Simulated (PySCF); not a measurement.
H₅OSi₂, charge +1, singlet, at a GFN2-xTB geometry (a state made from the parent by changing its charge); PySCF with CASSCF(4,4)/6-31G*.

PySCF was given this input:
```python
from pyscf import gto, scf, mcscf, mp
import numpy

mol = gto.M(
    atom='''
Si    1.59767789   -0.38605624    0.26028172
O     0.11243835   -0.02796892    0.01370924
Si   -1.58641245    0.38358956   -0.25715555
H     2.04017186   -1.68079200   -0.21618058
H     2.39899319    0.60873978    0.94405947
H    -1.45384528    1.77783136   -0.65334778
H    -1.93080505   -0.56837444   -1.30273665
H    -2.11173788    0.12088019    1.07476526
''',
    basis='6-31g*',
    charge=1,
    verbose=4,
)

mf = scf.RHF(mol)
mf.kernel()
mc = mcscf.CASSCF(mf, 4, 4)
mc.fix_spin_(ss=0.0)
noons, natorbs = mcscf.addons.make_natural_orbitals(mp.MP2(mf).run())
mc.kernel(natorbs)
occ = numpy.linalg.eigvalsh(mc.fcisolver.make_rdm1(mc.ci, mc.ncas, mc.nelecas))[::-1]
ss = mc.fcisolver.spin_square(mc.ci, mc.ncas, mc.nelecas)[0]
print('natural occupations', occ.round(4), ' <S^2>', round(ss, 4))
```

What the program printed (banner, timings and long lists left out):

```
PySCF version 2.14.0

[INPUT] verbose = 4
[INPUT] num. atoms = 8
[INPUT] num. electrons = 40
[INPUT] charge = 1
[INPUT] spin (= nelec alpha-beta = 2S) = 0
[INPUT] symmetry False subgroup None
[INPUT] Mole.unit = angstrom
[INPUT] Symbol           X                Y                Z      unit          X                Y                Z       unit  Magmom
[...]
nuclear repulsion = 147.875742706673
number of shells = 32
number of NR pGTOs = 149
number of NR cGTOs = 60
basis = 6-31g*
ecp = {}

******** <class 'pyscf.scf.hf.RHF'> ********
method = RHF
initial guess = minao
damping factor = 0
level_shift factor = 0
DIIS = <class 'pyscf.scf.diis.CDIIS'>
diis_start_cycle = 1
diis_space = 8
diis_damp = 0
SCF conv_tol = 1e-09
SCF conv_tol_grad = None
SCF max_cycles = 50
direct_scf = True
direct_scf_tol = 1e-13
Set gradient conv threshold to 3.16228e-05
Initial guess from minao.
init E= -655.499642370577
[...]
cycle= 1 E= -655.296937801105  delta_E= 0.203  |g|= 0.552  |ddm|=  2.3
[...]
cycle= 2 E= -655.365346936293  delta_E= -0.0684  |g|= 0.335  |ddm|= 0.73
[...]
cycle= 3 E= -655.387228597582  delta_E= -0.0219  |g|= 0.063  |ddm|= 0.241
[...]
cycle= 4 E= -655.388407362368  delta_E= -0.00118  |g|= 0.00694  |ddm|= 0.0771
[...]
cycle= 5 E= -655.388435407252  delta_E= -2.8e-05  |g|= 0.00132  |ddm|= 0.0154
[...]
cycle= 6 E= -655.388436426116  delta_E= -1.02e-06  |g|= 0.00032  |ddm|= 0.00266
[...]
cycle= 7 E= -655.388436488874  delta_E= -6.28e-08  |g|= 0.000101  |ddm|= 0.000504
[...]
cycle= 8 E= -655.388436496303  delta_E= -7.43e-09  |g|= 2.66e-05  |ddm|= 0.000196
[...]
cycle= 9 E= -655.388436496988  delta_E= -6.85e-10  |g|= 5.69e-06  |ddm|= 6.77e-05
[...]
Extra cycle  E= -655.38843649701  delta_E= -2.16e-11  |g|= 2.66e-06  |ddm|= 8.89e-06
converged SCF energy = -655.38843649701

******** <class 'pyscf.mp.mp2.RMP2'> ********
nocc = 20, nmo = 60
E(RMP2) = -655.722941979667  E_corr = -0.3345054826573
E(SCS-RMP2) = -655.72380757491  E_corr = -0.335371077899803
E_corr(same-spin) = -0.0761948091795657
E_corr(oppo-spin) = -0.258310673477735

******** <class 'pyscf.mcscf.mc1step.CASSCF'> ********
CAS (2e+2e, 4o), ncore = 18, nvir = 38
max_cycle_macro = 50
max_cycle_micro = 4
conv_tol = 1e-07
conv_tol_grad = None
orbital rotation max_stepsize = 0.02
orbital rotation threshold for CI restart = 0.01
augmented hessian ah_max_cycle = 30
augmented hessian ah_conv_tol = 1e-12
augmented hessian ah_linear dependence = 1e-14
augmented hessian ah_level shift = 1e-08
augmented hessian ah_start_tol = 2.5
augmented hessian ah_start_cycle = 3
augmented hessian ah_grad_trust_region = 3
kf_trust_region = 3
kf_interval = 4
ci_response_space = 4
ci_grad_trust_region = 3
with_dep4 0
natorb = False
canonicalization = True
sorting_mo_energy = False
ao2mo_level = 2
internal_rotation = False
******** <class 'pyscf.fci.addons.SpinPenaltyFCISolver'> ********
max. cycles = 50
conv_tol = 1e-08
davidson only = True
linear dependence = 1e-12
level shift = 0.001
max iter space = 12
nroots = 1
pspace_size = 400
spin = None
CASCI E = -655.407808023324  S^2 = 0.0000000
Set conv_tol_grad to 0.000316228
macro iter   1 ( 21 JK    4 micro), CASSCF E = -655.424487129491  dE = -1.66791062e-02  S^2 = 0.0000000
               |grad[o]|=0.0328  |grad[c]|=0.0682  |ddm|=0.0142  |maxRot[o]|= 0.31
macro iter   2 ( 21 JK    4 micro), CASSCF E = -655.433797134258  dE = -9.31000477e-03  S^2 = 0.0000000
               |grad[o]|=0.0333  |grad[c]|=0.0285  |ddm|=0.00993  |maxRot[o]|=0.213
macro iter   3 ( 21 JK    4 micro), CASSCF E = -655.436006294242  dE = -2.20915998e-03  S^2 = 0.0000000
               |grad[o]|=0.0214  |grad[c]|=0.00812  |ddm|=0.00777  |maxRot[o]|=0.159
macro iter   4 ( 21 JK    4 micro), CASSCF E = -655.436978214511  dE = -9.71920270e-04  S^2 = 0.0000000
               |grad[o]|=0.0153  |grad[c]|=0.00563  |ddm|=0.0081  |maxRot[o]|=0.0925
macro iter   5 ( 19 JK    4 micro), CASSCF E = -655.437196886360  dE = -2.18671848e-04  S^2 = 0.0000000
               |grad[o]|=0.00763  |grad[c]|=0.00501  |ddm|=0.00558  |maxRot[o]|=0.107
macro iter   6 ( 21 JK    4 micro), CASSCF E = -655.437222112251  dE = -2.52258914e-05  S^2 = 0.0000000
               |grad[o]|=0.00387  |grad[c]|=0.00767  |ddm|=0.00403  |maxRot[o]|=0.0487
macro iter   7 ( 20 JK    4 micro), CASSCF E = -655.437227467061  dE = -5.35480956e-06  S^2 = 0.0000000
               |grad[o]|=0.00215  |grad[c]|=0.00388  |ddm|=0.00119  |maxRot[o]|= 0.02
macro iter   8 ( 17 JK    4 micro), CASSCF E = -655.437247683050  dE = -2.02159896e-05  S^2 = 0.0000000
               |grad[o]|=0.000983  |grad[c]|=0.00655  |ddm|=0.00294  |maxRot[o]|=0.0699
macro iter   9 ( 18 JK    4 micro), CASSCF E = -655.437248923510  dE = -1.24046016e-06  S^2 = 0.0000000
               |grad[o]|=0.000666  |grad[c]|=0.00221  |ddm|=0.000642  |maxRot[o]|=0.054
macro iter  10 ( 17 JK    4 micro), CASSCF E = -655.437250725088  dE = -1.80157724e-06  S^2 = 0.0000000
               |grad[o]|=0.000829  |grad[c]|=0.00256  |ddm|=0.00106  |maxRot[o]|=0.0417
macro iter  11 ( 12 JK    3 micro), CASSCF E = -655.437253029489  dE = -2.30440128e-06  S^2 = 0.0000000
               |grad[o]|=0.000388  |grad[c]|=0.00629  |ddm|=0.00345  |maxRot[o]|=0.0801
macro iter  12 ( 19 JK    4 micro), CASSCF E = -655.437248172779  dE =  4.85670944e-06  S^2 = 0.0000000
               |grad[o]|=0.000524  |grad[c]|=0.00123  |ddm|=0.000472  |maxRot[o]|=0.0302
macro iter  13 ( 11 JK    2 micro), CASSCF E = -655.437252790424  dE = -4.61764444e-06  S^2 = 0.0000000
               |grad[o]|=0.000481  |grad[c]|=0.000584  |ddm|=0.000419  |maxRot[o]|=0.0242
macro iter  14 ( 19 JK    4 micro), CASSCF E = -655.437250544252  dE =  2.24617145e-06  S^2 = 0.0000000
               |grad[o]|=0.000268  |grad[c]|=0.00112  |ddm|=0.000667  |maxRot[o]|=0.0144
macro iter  15 ( 21 JK    4 micro), CASSCF E = -655.437254291129  dE = -3.74687625e-06  S^2 = 0.0000000
               |grad[o]|=0.000365  |grad[c]|=0.00037  |ddm|=0.000262  |maxRot[o]|=0.0263
macro iter  16 (  7 JK    2 micro), CASSCF E = -655.437254869400  dE = -5.78271852e-07  S^2 = 0.0000000
               |grad[o]|=0.000186  |grad[c]|=0.00022  |ddm|=0.000172  |maxRot[o]|=0.00595
macro iter  17 (  4 JK    1 micro), CASSCF E = -655.437255467723  dE = -5.98322686e-07  S^2 = 0.0000000
               |grad[o]|=0.000124  |grad[c]|=0.000337  |ddm|=0.000184  |maxRot[o]|=0.0146
macro iter  18 (  3 JK    1 micro), CASSCF E = -655.437255475294  dE = -7.57108864e-09  S^2 = 0.0000000
               |grad[o]|=8.38e-05  |grad[c]|=4.78e-05  |ddm|=4.61e-05  |maxRot[o]|=0.000938
1-step CASSCF converged in  18 macro (292 JK  61 micro) steps
CASSCF canonicalization
Density matrix diagonal elements [1.98111144 1.97373051 0.02618762 0.01897043]
CASSCF energy = -655.437255475294
CASCI E = -655.437255475294  E(CI) = -7.19016637070388  S^2 = 0.0000000
natural occupations [1.9811 1.9744 0.0255 0.019 ]  <S^2> 0.0
```
